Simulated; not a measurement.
Reaction (cleavage of the B–B bond): `BB(C)I` + `NCS` → `BNCS` + `CBI`

Program: an electronic-structure code. Geometries: PBE0-D4/def2-TZVP. ΔE: electronic, gas phase. CCSD(T)/CBS is the MP2 limit (def2-TZVPP, def2-QZVPP) plus CCSD(T) − MP2 in def2-TZVPP, frozen cores. DFT in def2-TZVPP. Elements past krypton have def2 core potentials. For I outer-core shells are correlated without core-valence functions, which leaves a few kJ/mol of doubt a bond. One conformer a species, not always the lowest. Close contacts that the SMILES don't draw, and that count in the energies: I···B 2.66 Å in `BB(C)I`.

| level | ΔE (kJ/mol) |
| --- | --- |
| BLYP-D4 | -154.6 |
| SCS-MP2/def2-TZVPP | -165.6 |

(1) What does CCSD(T)/CBS give? (Estimate.)

Largest T1 diagnostic among the species: 0.013.

## Answers

(1) The calculation gave: -154.3 kJ/mol. The listed levels differ from it by -0.3, -11.3 kJ/mol.

In def2-TZVPP, CCSD(T) changes the Hartree–Fock value by +15.4 kJ/mol (the triples alone add +2.2 kJ/mol) and MP2 changes it by +12.9 kJ/mol. At CCSD(T), def2-SVP lies −28.5 kJ/mol from the extrapolated value and def2-TZVPP −5.0 kJ/mol.

CCSD(T)/CBS has its own doubt, a few kJ/mol and more with outer-core shells, so smaller differences from it don't rank the levels.

Wall times of runs on species here (7 to 10 atoms): BLYP-D4/def2-TZVPP single point (4 runs), 1.2 to 3.4 s each; PBE0-D4/def2-TZVP vibrational analysis (4 runs), 51 s to 2.9 min each. They ran on 2 threads of various Arm Neoverse and Intel Xeon processors (where recorded). Some hosts were shared, so the times are rough. The program was a development build.
